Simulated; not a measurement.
Results at the PBE0-D4/def2-TZVP geometry: size of the dipole moment (ωB97M-V/def2-TZVPP) 1.16 D; HOMO energy (B3LYP/def2-TZVPP) -7.43 eV; HOMO–LUMO gap (PBE/def2-TZVPP) 4.33 eV.

Each molecule was computed in one conformer, which needn't be the lowest.

(1) Which molecule gave them?
A. `C[N](C)[ZnH]`
B. `[NH2][Zn][OH]`
C. `[SiH3][O][Zn][SH]`
D. `C[S][Zn][OH]`

## Answers

(1) C. The others give `C[S][Zn][OH]`: 1.89, -6.63, 3.94; `[NH2][Zn][OH]`: 2.53, -6.89, 4.24; `C[N](C)[ZnH]`: 0.20, -5.53, 3.43.

B3LYP here is the variant with VWN-RPA as its local correlation; programs differ in this.

Wall times of runs on species here: PBE0-D4/def2-TZVP vibrational analysis (3 runs), 55 s to 2 min each. They ran on 4 threads of Arm Neoverse V2 or Intel Xeon 6975P-C (where recorded). Some shared hosts; development build.
